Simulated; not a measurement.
`BNC(=C)C` + `N[SiH](N)N` → `CN[SiH](N)N` + `BNC=C`  (substitution at a C–C bond)

Gas-phase electronic energies from the program, PBE0-D4/def2-TZVP geometries. CCSD(T)/CBS adds triple-zeta CCSD(T) − MP2 to the extrapolated MP2 energy (def2 sets, frozen cores). DFT in def2-TZVPP. B3LYP here is the variant with VWN-RPA as its local correlation; programs differ in this. One conformer a species, not always the lowest.

(1) Is it downhill or uphill in electronic energy at CCSD(T)/CBS, and by how much? (An estimate is asked.)

(2) What do these levels give: PBE-D4, PBE0-D4, B3LYP-D4, PBE, r2SCAN, HF/def2-TZVPP, MP2/def2-TZVPP, CCSD/def2-TZVPP, CCSD(T)/def2-TZVPP, HF/def2-QZVPP, HF/CBS(def2), MP2/CBS(def2)? (Best estimate.)

Largest T1 diagnostic among the species: 0.013.

Results:

(1) The program gave: Uphill: ΔE = +56.6 kJ/mol.

(2) The program gave: PBE-D4 52.1, PBE0-D4 53.4, B3LYP-D4 50.0, PBE 51.2, r2SCAN 56.3, HF/def2-TZVPP 46.5, MP2/def2-TZVPP 58.8, CCSD/def2-TZVPP 53.5, CCSD(T)/def2-TZVPP 54.6, HF/def2-QZVPP 46.7, HF/CBS(def2) 46.7, MP2/CBS(def2) 60.9 kJ/mol.

In def2-TZVPP, CCSD(T) changes the Hartree–Fock value by +8.0 kJ/mol (the triples alone add +1.1 kJ/mol) and MP2 changes it by +12.3 kJ/mol.

Wall-clock times of runs on species here (10 to 14 atoms): PBE-D4/def2-TZVPP single point (4 runs), 1.1 to 3 s each; CCSD(T)/def2-TZVPP single point (4 runs), 26 s to 4.9 min each. They ran on 4 threads of various AMD EPYC and Arm Neoverse processors. The hosts were shared with other jobs. The program was a development build.
